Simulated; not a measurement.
Results of a calculation; reference values are marked as such.
All-electron atom: Ac V in [Xe] 4f14 5d9 6s2 6p5 5f1 (not the ground configuration).

Level of theory: scalar-relativistic Kohn-Sham, PBE, spin-unpolarised, spherical densities, finite nucleus; Fermi nuclear charge, rms radius 5.6697 fm (a radial shooting solver on a logarithmic mesh with Libxc functionals).

Energy parts (hartree):
part                       energy
total                 -25685.4298
kinetic                29784.5177
electron-nucleus      -64533.1045
Hartree                 9506.3739
exchange-correlation    -443.2170

Orbitals (lengths in bohr, moments of r in powers of bohr; <r^-3> diverges for s and p1/2):
1s: occ. 2; eigenvalue (hartree) -3933.359; <r> 0.01433; <r^2> 0.0002873
2s: occ. 2; eigenvalue (hartree) -727.4914; <r> 0.06021; <r^2> 0.004311
2p: occ. 6; eigenvalue (hartree) -611.5507; <r^-3> 41310; <r> 0.05562; <r^2> 0.003791
3s: occ. 2; eigenvalue (hartree) -182.5670; <r> 0.1553; <r^2> 0.02761
3p: occ. 6; eigenvalue (hartree) -150.0768; <r^-3> 9890; <r> 0.1588; <r^2> 0.02926
3d: occ. 10; eigenvalue (hartree) -120.3515; <r^-3> 1131; <r> 0.1442; <r^2> 0.02431
4s: occ. 2; eigenvalue (hartree) -46.49773; <r> 0.3378; <r^2> 0.1287
4p: occ. 6; eigenvalue (hartree) -35.86330; <r^-3> 2551; <r> 0.3624; <r^2> 0.1491
4d: occ. 10; eigenvalue (hartree) -24.64083; <r^-3> 263.9; <r> 0.3772; <r^2> 0.1638
4f: occ. 14; eigenvalue (hartree) -12.56592; <r^-3> 57.75; <r> 0.3784; <r^2> 0.1684
5s: occ. 2; eigenvalue (hartree) -11.11266; <r> 0.7125; <r^2> 0.5671
5p: occ. 6; eigenvalue (hartree) -7.88579; <r^-3> 577.3; <r> 0.8010; <r^2> 0.7197
5d: occ. 9; eigenvalue (hartree) -4.36223; <r^-3> 47.76; <r> 0.9499; <r^2> 1.024
6s: occ. 2; eigenvalue (hartree) -2.78336; <r> 1.552; <r^2> 2.680
6p: occ. 5; eigenvalue (hartree) -1.96924; <r^-3> 104.2; <r> 1.848; <r^2> 3.806
5f: occ. 1; eigenvalue (hartree) -1.27324; <r^-3> 4.439; <r> 1.514; <r^2> 2.724
6d: occ. 0; eigenvalue (hartree) -1.13780; <r^-3> 6.551; <r> 2.489; <r^2> 6.944
7s: occ. 0; eigenvalue (hartree) -1.05417; <r> 3.210; <r^2> 11.40

The highest occupied level is 5f at -34.647 eV. The electron density at the nucleus is 5.31e+06 e/bohr^3 (large components only).

Cost: the run behind this took 0.18 s on one thread (processor not recorded).
